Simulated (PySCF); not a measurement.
Cost against size for one kind of job: PBE0-D3(BJ)/def2-SVP geometry optimisation, gas phase in PySCF; work: geometry optimisation from a GFN2-xTB start shaken at random. Hardware: one thread of an Arm Neoverse N1 (shared host). Other jobs ran on the host; a repeat could differ by tens of per cent or more. Peak memory is the resident size of the whole Python process, interpreter and libraries included.

| species (SMILES) | atoms | electrons | basis functions | SCF cycles | gradient evaluations | wall time | peak memory |
| --- | --- | --- | --- | --- | --- | --- | --- |
| [F][Ge]([F])([F])[F] | 5 | 68 | 88 | 34 | 5 | 22 s | 0.36 GiB |
| CB(C)[SiH3] | 13 | 40 | 105 | 35 | 6 | 34 s | 0.40 GiB |
| [CH3][Ti]([Cl])([Cl])[Cl] | 8 | 82 | 114 | 84 | 11 | ? | ? |
| CCOC([SiH3])([SiH3])[SiH3] | 21 | 82 | 180 | 56 | 9 | 4.4 min | 0.77 GiB |
| O=CO[SiH2]N1CCCC1 | 20 | 78 | 185 | 168 | 22 | 12 min | 0.95 GiB |

Estimate the withheld figures.

`[CH3][Ti]([Cl])([Cl])[Cl]`: 1.8 min, 0.48 GiB.

With all rows, how does the wall time grow with the number of basis functions N?

A straight line through log(time) against log(N) has slope 4.1 between N = 88 and 185, and the rows scatter about it by a factor of about 1.6 (standard error of the fit). This is a fit to these rows, whose iteration counts differ, not the method's formal scaling.

Which species took longest, and how many times the shortest run?

`O=CO[SiH2]N1CCCC1`, at 12 min: about 33 times the shortest (22 s).
